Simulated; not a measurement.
Reaction (formal exchange of groups at a B–Si bond): `B[SiH](O)F` + `[F][ZnH]` → `[BH2][Zn][F]` + `O[SiH2]F`

Program: an electronic-structure code. Geometries: PBE0-D4/def2-TZVP. ΔE: electronic, gas phase. CCSD(T)/CBS adds triple-zeta CCSD(T) − MP2 to the extrapolated MP2 energy (def2 sets, frozen cores). DFT in def2-TZVPP. B3LYP here is the variant with VWN-RPA as its local correlation; programs differ in this. HSE06 is defined as in plane-wave codes. Scalar relativity is left out up to krypton. Each species was taken in one conformer, which may not be the lowest.

`B[SiH](O)F`:

Z-matrix (Å, degrees):
```
Si
O 1 1.640
F 1 1.606 2 110.8
B 1 2.016 2 111.2 3 -116.8
H 1 1.479 2 104.5 3 114.8
H 2 0.959 1 117.9 3 70.5
H 4 1.195 1 123.6 2 -130.0
H 4 1.198 1 119.4 2 49.6
```

`[F][ZnH]`:

Z-matrix (Å, degrees):
```
Zn
F 1 1.750
H 1 1.507 2 180.0
```

`[BH2][Zn][F]`:

```xyz
5

B     0.776    0.348    0.339
Zn   -0.948   -0.425   -0.413
F    -2.440   -1.095   -1.064
H     0.771    1.307    1.053
H     1.840   -0.135    0.086
```

`O[SiH2]F`:

```xyz
6

O     1.065   -0.317   -0.620
Si   -0.229   -0.007    0.320
F    -1.568   -0.561   -0.349
H     1.177    0.173   -1.435
H    -0.009   -0.737    1.583
H    -0.436    1.449    0.502
```

Is it downhill or uphill in electronic energy at CCSD(T)/CBS, and by how much? (Estimate.)

Computed: Downhill: ΔE = -20.6 kJ/mol.

What do these levels give: revPBE-D4, PBE0-D4, B3LYP-D4, BLYP, PBE0, r2SCANh, r2SCAN0, HSE06, BHLYP, CCSD/def2-SVP, CCSD(T)/def2-TZVPP, MP2/def2-QZVPP? (An estimate is asked.)

Computed: revPBE-D4 -13.6, PBE0-D4 -15.1, B3LYP-D4 -18.0, BLYP -22.8, PBE0 -17.0, r2SCANh -18.1, r2SCAN0 -17.9, HSE06 -16.9, BHLYP -19.7, CCSD/def2-SVP -20.4, CCSD(T)/def2-TZVPP -17.6, MP2/def2-QZVPP -24.4 kJ/mol.

Largest T1 diagnostic among the species: 0.018.

From BLYP to BHLYP (50 % exact exchange), in def2-TZVPP and without D4, ΔE moves by +3.1 kJ/mol. The D4 term adds +3.4 kJ/mol with B3LYP and +1.9 kJ/mol with PBE0; it sums over pairs of atoms, weighted by their polarisabilities, and B3LYP, whose exchange is more repulsive, gets the larger term. Leaving LDA and LC-ωPBE aside and taking each functional with its dispersion term where it has one, the values, not all of them listed here, spread over 11.9 kJ/mol, from B2PLYP to B97M-V.

Wall times of runs on species here (3 to 8 atoms): revPBE-D4/def2-TZVPP single point (4 runs), 0.76 to 2.2 s each; LC-wPBE/def2-TZVPP single point (3 runs), 0.91 to 2.5 s each; CCSD(T)/def2-SVP single point (2 runs), 0.85 to 2.6 s each; B97M-V/def2-TZVPP single point (4 runs), 2.1 to 11 s each; MP2/def2-QZVPP single point (2 runs), 7.5 to 17 s each; CCSD(T)/def2-TZVPP single point (2 runs), 16 to 68 s each. They ran on 2 threads of various AMD EPYC and Arm Neoverse processors (where recorded). Some hosts were shared, so the times are rough. The program was a development build.
